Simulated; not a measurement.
Values are calculated unless marked as measured or tabulated.
Charge is removed step by step from the 7s down level of neutral copernicium, starting from [Rn] 5f14 6d10 7s(up 1, down 1). Code: a radial shooting solver on a logarithmic mesh with Libxc functionals. Model: scalar-relativistic Kohn-Sham, BLYP, spin-polarised, spherical densities, point nucleus.

\begin{tabular}{lrrr}
removed (e) & E - E(0) (eV) & eigenvalue (eV) & E minus straight line (eV) \\ \hline
0 & 0.000 & -9.350 & 0.000 \\
0.25 & 2.583 & -11.335 & -0.763 \\
0.5 & 5.667 & -13.364 & -1.024 \\
0.75 & 9.263 & -15.433 & -0.773 \\
1 & 13.381 & -17.540 & 0.000 \\
\end{tabular}

Removing the whole electron costs 13.381 eV by Delta-SCF, against 9.350 eV from minus the eigenvalue at the starting occupation. Slater's transition state (half an electron removed) gives 13.364 eV. Integrating minus the eigenvalue over the occupation (Janak's theorem) gives 13.391 eV. In this scalar-relativistic scheme the density is built from large components alone, so the theorem holds only approximately. The mean slope of the eigenvalue, de/dn, is 8.19 eV per electron.

Run times: 5 timed runs behind this needed 0.53 to 0.55 s of wall time each (median 0.53 s), on one thread (processor not recorded).
